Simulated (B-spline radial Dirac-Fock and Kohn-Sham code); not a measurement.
Level of theory: independent-particle radiative and Coulomb Auger rates from relativistic LDA hole-state orbitals, with Dirac-Fock energies; a radial atomic solver. Free neutral atoms.

**Question.** Order these holes by fluorescence yield, smallest first.
A. Os M4 (3d3/2)
B. Re L2 (2p1/2)
C. Ds L3 (2p3/2)
D. Bk M4 (3d3/2)
E. Lu M5 (3d5/2)

**Answer.** E (0.0156), A (0.0227), D (0.0589), B (0.298), C (0.588).

Values without a named source are computed, but for edge energies of neutral atoms, which are taken from tables.
